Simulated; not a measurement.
Reactions of CH10Si3 (`C[SiH2][SiH2][SiH3]`).

Computed with an electronic-structure code on PBE0-D4/def2-TZVP structures; ΔE is electronic, products minus reactants. CBS: MP2 limit from def2 TZ/QZ plus the TZ coupled-cluster correction, frozen cores. This one scheme is used for every species. Functionals use def2-TZVPP. B3LYP here is the variant with VWN-RPA as its local correlation; programs differ in this. Elements past krypton have def2 core potentials. For As, Br, Ge, Se, Te outer-core shells are correlated without core-valence functions, which leaves a few kJ/mol of doubt a bond. Scalar relativity is left out up to krypton. Each species was taken in one conformer, which may not be the lowest. Close contacts that the SMILES don't draw, and that count in the energies: Se···B 2.27 Å in `BC(N)=[Se]`; Se···B 2.36 Å in `CBC(N)=[Se]`.

| reaction | CCSD/CBS(def2) (kJ/mol) | HF/CBS(def2) (kJ/mol) | PBE-D4 (kJ/mol) | B3LYP-D4 (kJ/mol) | CCSD(T)/CBS(def2) (kJ/mol) |
| --- | --- | --- | --- | --- | --- |
| `C[SiH2][SiH2][SiH3]` + GeH₄ → `[SiH3][SiH2][SiH2][GeH3]` + CH₄ | -33 | -19 | -40 | -35 | -34 |
| `C[SiH2][SiH2][SiH3]` + NH₃ → `N[SiH2][SiH2][SiH3]` + CH₄ | -46 | -56 | -40 | -48 | -45 |
| `C[SiH2][SiH2][SiH3]` → `C[SiH]([SiH3])[SiH3]` | 3 | 5 | 2 | 2 | 3 |
| `C[SiH2][SiH2][SiH3]` + `BC(N)=[Se]` → `CBC(N)=[Se]` + `[SiH3][SiH2][SiH3]` | -1 | -5 | 1 | -2 | 0 |
| `C[SiH2][SiH2][SiH3]` + CH₃OH → `CO[SiH2]C` + `[SiH3][SiH3]` | -90 | -113 | -65 | -88 | -87 |
| `C[SiH2][SiH2][SiH3]` + HBr → `C[SiH2][SiH2]Br` + SiH₄ | -90 | -105 | -71 | -85 | -88 |
| `C[SiH2][SiH2][SiH3]` + `[GeH3][SiH2][GeH3]` → `[SiH3][SiH2][GeH2][SiH2][GeH3]` + `C[SiH3]` | -26 | -17 | -21 | -26 | -27 |
| `C[SiH2][SiH2][SiH3]` + NH₃ → `C[SiH2][SiH2]N` + SiH₄ | -29 | -50 | -10 | -28 | -26 |
| `C[SiH2][SiH2][SiH3]` + `[AsH3]` → `C[SiH2][SiH2][AsH2]` + SiH₄ | -28 | -29 | -20 | -27 | -28 |
| `C[SiH2][SiH2][SiH3]` + `[SiH3][TeH]` → `C[SiH2][SiH2][TeH]` + `[SiH3][SiH3]` | -4 | 0 | -4 | -4 | -4 |

Largest T1 diagnostic: 0.018, for `BC(N)=[Se]`.

Wall times of runs on species here (2 to 17 atoms): PBE-D4/def2-TZVPP single point (24 runs), 0.3 to 4.5 s each on 2 to 8 threads, plus one NVIDIA H100 GPU for one of the runs; CCSD(T)/def2-TZVPP single point (24 runs), 0.55 s to 5 min each on 2 to 8 threads, plus one NVIDIA H100 GPU for one of the runs. They ran on various AMD EPYC, Arm Neoverse and Intel Xeon processors (where recorded). Some hosts and some GPUs were shared, so the times are rough. The program was a development build.
